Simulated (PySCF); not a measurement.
B(H)(Me)2(HNMe2) (C4H14BN), SMILES CBC.CNC (of its parts, which are bonded in the computed structure), neutral, multiplicity 1.

The structure is a stationary point at PBE0-D3(BJ)/def2-SVP.

The numbers are results of M06-2X/def2-TZVP (PySCF), not measurements.

The molecule is in vacuum.

Computed frontier levels, gap, dipole moment:
| Quantity | Result |
|---|---|
| highest occupied level | -8.48 eV |
| lowest empty level | 1.14 eV |
| orbital gap | 9.62 eV |
| dipole moment | 4.76 D |
| quadrupole, principal values (traceless, Buckingham form, about the centre of nuclear charge) | -2.67, -0.31, 2.99 D·Å |
